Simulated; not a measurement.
Start from `O/C([SiH3])=C/S` and change one atom or group (the configuration at the double bond changes too) to get `O/C([SiH3])=C\Cl`.

PBE0-D4/def2-TZVP geometries, multiplicity 1. Each molecule was computed in one conformer, which needn't be the lowest.

| property | `O/C([SiH3])=C/S` |
| --- | --- |
| HOMO–LUMO gap (B3LYP/def2-TZVPP) / eV | 5.85 |
| LUMO energy (PBE0/def2-TZVPP) / eV | -0.53 |
| HOMO–LUMO gap (ωB97M-V/def2-TZVPP) / eV | 10.49 |
| size of the dipole moment (ωB97M-V/def2-TZVPP) / D | 1.83 |
| HOMO energy (PBE/def2-TZVPP) / eV | -5.64 |
| HOMO–LUMO gap (PBE0/def2-TZVPP) / eV | 6.28 |

Task: What does the change do to each property? (Best estimate.)

Result: the program gave:
```json
{"property": "HOMO–LUMO gap (B3LYP/def2-TZVPP) / eV", "`O/C([SiH3])=C\\Cl`": "6.27", "shift": "0.42"}
{"property": "LUMO energy (PBE0/def2-TZVPP) / eV", "`O/C([SiH3])=C\\Cl`": "-0.24", "shift": "0.29"}
{"property": "HOMO–LUMO gap (ωB97M-V/def2-TZVPP) / eV", "`O/C([SiH3])=C\\Cl`": "10.95", "shift": "0.46"}
{"property": "size of the dipole moment (ωB97M-V/def2-TZVPP) / D", "`O/C([SiH3])=C\\Cl`": "0.59", "shift": "-1.24"}
{"property": "HOMO energy (PBE/def2-TZVPP) / eV", "`O/C([SiH3])=C\\Cl`": "-5.74", "shift": "-0.10"}
{"property": "HOMO–LUMO gap (PBE0/def2-TZVPP) / eV", "`O/C([SiH3])=C\\Cl`": "6.69", "shift": "0.41"}
```

With PBE0 the HOMO falls by 0.12 eV and the LUMO rises by 0.29 eV, so the gap widens by about 0.41 eV. PBE moves the HOMO by -0.10 eV and ωB97M-V by -0.14 eV. Dipoles are sizes alone; their direction can turn.

Positive LUMOs are unbound, so they and the gaps depend on the basis.

B3LYP here is the variant with VWN-RPA as its local correlation; programs differ in this.

Wall times of runs on species here (10 to 11 atoms): PBE0-D4/def2-TZVPP single point (2 runs), 1.5 to 3.5 s each; wB97M-V/def2-TZVPP single point (2 runs), 4.2 to 13 s each; B97M-V/def2-TZVPP single point, 9 s; PBE0-D4/def2-TZVP relaxation (2 runs), 13 to 29 s each; PBE0-D4/def2-TZVP vibrational analysis, 2.8 min. They ran on 4 threads of AMD EPYC 9R45 or Arm Neoverse V1. The hosts were shared, and the program was a development build.
